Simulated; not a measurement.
Reactions of GaH4P, SMILES `[PH2][GaH2]`.

Program: an electronic-structure code. Geometries: PBE0-D4/def2-TZVP. ΔE: electronic, gas phase. CCSD(T)/CBS is the MP2 limit (def2-TZVPP, def2-QZVPP) plus CCSD(T) − MP2 in def2-TZVPP, frozen cores. This one scheme is used for every species. For Ga, Se outer-core shells are correlated without core-valence functions, which leaves a few kJ/mol of doubt a bond. Scalar relativity is left out up to krypton. One conformer a species, not always the lowest. Close contacts that the SMILES don't draw, and that count in the energies: Ga···S 2.53 Å in `S[PH][GaH2]`.

**Question.** Order these by ΔE at CCSD(T)/CBS, lowest first. (Estimate.)
A. `[PH2][GaH2]` + `C[SeH]` → `C[Se]P` + `[GaH3]`
B. `[PH2][GaH2]` + `C#C[SiH2]C(=O)O` → `O=[C](O)[GaH2]` + `C#C[SiH2]P`
C. `[PH2][GaH2]` + `C[SeH]` → `C[Se][GaH2]` + PH₃
D. `[PH2][GaH2]` + `N[SiH2][SiH](F)S` → `S[PH][GaH2]` + `N[SiH2][SiH2]F`
E. `[PH2][GaH2]` + `PP` → `P[PH][GaH2]` + PH₃
F. `[PH2][GaH2]` + `B1CN1` → `[GaH2][N]1BC1` + PH₃
G. `[PH2][GaH2]` + `O[SiH2]F` → `F[SiH2]OP` + `[GaH3]`

**Answer.** C (-16.2 kcal/mol), F (-5.1 kcal/mol), E (-1.2 kcal/mol), B (+5.1 kcal/mol), A (+8.0 kcal/mol), D (+13.2 kcal/mol), G (+17.0 kcal/mol).

Largest T1 diagnostic: 0.017, for `O=[C](O)[GaH2]`.

Wall times of runs on species here (4 to 11 atoms): PBE0-D4/def2-TZVPP single point (18 runs), 0.65 to 5.5 s each; PBE0-D4/def2-TZVP vibrational analysis (17 runs), 8.5 s to 3.1 min each. They ran on 2 to 4 threads of various AMD EPYC, Arm Neoverse and Intel Xeon processors (where recorded). Some hosts were shared, and the program was a development build.
